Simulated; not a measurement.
A set of 12 reactions (group exchange), with CCSD(T)/CBS values in kJ/mol:

```csv
reaction,ΔE
`O[Si](O)([SiH3])Br` + CH₄ → `C[Si](O)(O)[SiH3]` + HBr,118.8
`[SiH3]CN[SiH2]Cl` + `CCF` → `FC[SiH3]` + `CCN[SiH2]Cl`,15.2
`OC1=CS1` + CH₄ → `CC1=CS1` + H₂O,-60.7
`C[Te]C(C)=N` + `CC` → `CC[Te]C` + `CC=N`,19.1
`[SiH3][SnH3]` + `NC[SiH2]Cl` → `NC([SiH3])[SiH2]Cl` + `[SnH4]`,39.2
`CC(C)(Cl)Cl` + `C[Se]B(O)O` → `CC[Se]B(O)O` + `CC(Cl)Cl`,12.5
`B[CH](B)[AlH2]` + `[CH2]1[NH][AlH]1` → `[BH2][Al]1[CH2][NH]1` + `B[CH2][AlH2]`,81.7
`F[Si](F)([SeH])[SeH]` + `[CH3][SnH3]` → `[CH3][SnH2][SeH]` + `F[SiH](F)[SeH]`,-23.4
`O[Si](O)([SiH3])Br` + `B1B[SiH2]1` → `[SiH3]B1B[SiH2]1` + `O[SiH](O)Br`,-25.5
`C[SiH2][GeH2][PH2]` + CH₄ → `C[SiH2][GeH2][CH3]` + PH₃,47.9
`C=C[SiH2][SiH2]O` + `F[SiH3]` → `O[SiH2][SiH2][SiH2]F` + `C=C`,-2.3
`C[Te]C` + `BF` → `C[Te]BF` + CH₄,-97.7
```

Computed with an electronic-structure code on PBE0-D4/def2-TZVP structures; ΔE is electronic, products minus reactants. CCSD(T)/CBS adds triple-zeta CCSD(T) − MP2 to the extrapolated MP2 energy (def2 sets, frozen cores). This one scheme is used for every species. DFT in def2-TZVPP. B3LYP here is the variant with VWN-RPA as its local correlation; programs differ in this. def2 core potentials past Kr. For Br, Ge, Se, Sn, Te outer-core shells are correlated without core-valence functions, which leaves a few kJ/mol of doubt a bond. Scalar relativity is left out up to krypton. Each species was taken in one conformer, which may not be the lowest. Close contacts that the SMILES don't draw, and that count in the energies: H···Al 2.01 Å in `B[CH](B)[AlH2]`.

Give the mean, mean absolute and largest difference (level minus CCSD(T)/CBS, kJ/mol) for: B3LYP-D4, ωB97M-V, B2PLYP, r2SCAN, HF/def2-TZVPP, SCS-MP2/def2-TZVPP, CCSD/def2-TZVPP, CCSD(T)/def2-TZVPP, HF/def2-QZVPP, MP2/def2-QZVPP, SCS-MP2/def2-QZVPP, HF/CBS(def2), MP2/CBS(def2), CCSD/CBS(def2). (Estimate.)

The calculation gave: 
```json
{"level": "B3LYP-D4", "mean": "1.5", "mean absolute": "5.0", "largest": "15.8"}
{"level": "ωB97M-V", "mean": "1.7", "mean absolute": "3.5", "largest": "13.0"}
{"level": "B2PLYP", "mean": "0.6", "mean absolute": "2.9", "largest": "13.0"}
{"level": "r2SCAN", "mean": "2.9", "mean absolute": "6.4", "largest": "19.6"}
{"level": "HF/def2-TZVPP", "mean": "-2.7", "mean absolute": "9.4", "largest": "-33.9"}
{"level": "SCS-MP2/def2-TZVPP", "mean": "-0.1", "mean absolute": "3.6", "largest": "10.0"}
{"level": "CCSD/def2-TZVPP", "mean": "-1.5", "mean absolute": "3.7", "largest": "-8.8"}
{"level": "CCSD(T)/def2-TZVPP", "mean": "-0.6", "mean absolute": "3.1", "largest": "6.6"}
{"level": "HF/def2-QZVPP", "mean": "-2.7", "mean absolute": "9.5", "largest": "-32.9"}
{"level": "MP2/def2-QZVPP", "mean": "1.3", "mean absolute": "3.9", "largest": "8.4"}
{"level": "SCS-MP2/def2-QZVPP", "mean": "0.2", "mean absolute": "2.8", "largest": "9.5"}
{"level": "HF/CBS(def2)", "mean": "-2.7", "mean absolute": "9.5", "largest": "-32.8"}
{"level": "MP2/CBS(def2)", "mean": "1.6", "mean absolute": "4.2", "largest": "9.3"}
{"level": "CCSD/CBS(def2)", "mean": "-0.8", "mean absolute": "1.8", "largest": "-5.7"}
```

The largest T1 diagnostic in the set is 0.016, for `[BH2][Al]1[CH2][NH]1` (customary mark 0.02).

CCSD(T)/CBS is a level of theory with its own doubt, and the functionals carry their triple-zeta basis error, so these figures describe this set and don't rank the functionals.

Wall times of runs on species here (2 to 14 atoms): PBE0-D4/def2-TZVPP single point (44 runs), 0.2 to 19 s each on 2 to 4 threads, plus one NVIDIA H100 GPU for 3 of the runs; CCSD(T)/def2-QZVPP single point (9 runs), 1.4 s to 4.8 min each on 2 threads, plus one NVIDIA H100 GPU for 2 of the runs; B97M-V/def2-TZVPP single point (34 runs), 0.55 to 25 s each on 2 to 4 threads; MP2/def2-QZVPP single point (35 runs), 4.7 s to 2.2 min each on 2 to 4 threads, plus one NVIDIA H100 GPU for 4 of the runs; PBE0-D4/def2-TZVP relaxation (44 runs), 0.8 s to 2.7 min each on 2 to 4 threads, plus one NVIDIA H100 GPU for 4 of the runs; PBE0-D4/def2-TZVP vibrational analysis (34 runs), 0.8 s to 4.7 min each on 2 to 4 threads. They ran on various AMD EPYC, Arm Neoverse and Intel Xeon processors (where recorded). Some hosts and some GPUs were shared, so the times are rough. The program was a development build.
